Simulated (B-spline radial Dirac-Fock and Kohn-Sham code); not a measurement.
## How the binding energies of Bk⁹³⁺ add up

System: the Bk⁹³⁺ ion, configuration [He] 2s2; nuclear rms radius 5.8153 fm (A = 247).

Input file task.json (cfg lists n, l and occupation; rrms is the nuclear radius in fm):

```json
{"items": [{
  "Z": 97,
  "q": 93,
  "cfg": [[1, 0, 2], [2, 0, 2]],
  "A": 247,
  "rrms": 5.8153,
  "do": ["binding"]
}]}
```

Command: `python xray_run.py task.json out`

The computed values come from a radial finite-basis atomic code: Dirac-Fock energy differences between relaxed states, corrected for Breit and QED terms. Correlation and solid-state effects are left out. Energies are counted from the vacuum level.

All terms are in eV, carry their sign (relaxation lowers the binding energy) and add up to the binding energy; ⟨r⟩ is the mean radius of the orbital in the initial state.

```csv
subshell,−ε (Koopmans),relaxation,Breit,self-energy,vacuum polarisation,binding energy,⟨r⟩ (bohr)
1s,146263.8,-7.76,-436.11,-431.06,116.50,145505.3,0.013
2s,37064.3,-0.47,-52.21,-79.18,20.69,36953.1,0.050
```

For the deepest level, K (1s), the Breit terms make up -0.300 % of the binding energy, QED -0.216 % and orbital relaxation -0.005 %.

Going to the tabulated ground configuration of the next ion removes an electron from L1 (2s), computed at 36953.1 eV. NIST lists 37000 ± 400 eV as the ionisation energy of this species (theoretical), +46.90 eV from the computed value, within the stated uncertainty.
